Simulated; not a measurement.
Kr2+, configuration [Ar] 3d10 4s2 4p4 (the NIST ground configuration).

All-electron calculation, Dirac Kohn-Sham, PBE, spin-unpolarised, spherical densities, finite nucleus; open shells fill j = l - 1/2 first; Fermi nuclear charge, rms radius 4.1884 fm. Program: a radial shooting solver on a logarithmic mesh with Libxc functionals.

Energy parts (eV):
total: -75893.226
kinetic: 77938.912
electron-nucleus: -182542.072
Hartree: 31317.352
exchange-correlation: -2607.419

Orbitals (lengths in bohr, moments of r in powers of bohr; r(max) is where P^2 peaks; r(90%) holds 90 % of the orbital's charge):
orbital  occ.  eigenvalue (eV)   r(max)  r(90%)  small-component weight
1s1/2       2        -14178.99  0.02708  0.0742                1.71e-02
2s1/2       2        -1889.058   0.1543   0.284                3.39e-03
2p1/2       2        -1709.610   0.1211   0.257                3.39e-03
2p3/2       4        -1655.775   0.1245   0.263                3.30e-03
3s1/2       2        -289.1904   0.4671   0.788                8.31e-04
3p1/2       2        -225.8114   0.4574   0.813                7.79e-04
3p3/2       4        -217.8887   0.4661   0.829                7.56e-04
3d3/2       4        -107.4444   0.4096   0.904                6.37e-04
3d5/2       6        -106.1387   0.4123   0.910                6.31e-04
4s1/2       2         -45.9963    1.317    2.20                1.44e-04
4p1/2       2         -31.4572    1.468    2.57                1.11e-04
4p3/2       2         -30.6558    1.494    2.61                1.08e-04
5s1/2       0         -12.5615    3.461    5.39                3.10e-05
4d3/2       0         -12.1494    2.188    4.24                4.65e-05
4d5/2       0         -12.0936    2.200    4.25                4.62e-05

The highest occupied level is 4p3/2 at -30.656 eV. The density falls to 0.001 e/bohr^3 at r = 3.48 bohr. For comparison, the ionisation energy in NIST's Atomic Spectra Database is 35.84 eV (measured). In exact Kohn-Sham theory the highest level is minus the ionisation energy, but local and semilocal functionals leave it too shallow, through self-interaction and a potential that decays too fast; potentials with the right tail come closer.

Beside tabulated values, note that spin-unpolarised runs miss the spin-polarisation part of the exchange energy of open shells.

Time and hardware: the run behind this took 0.11 s on one thread (processor not recorded).
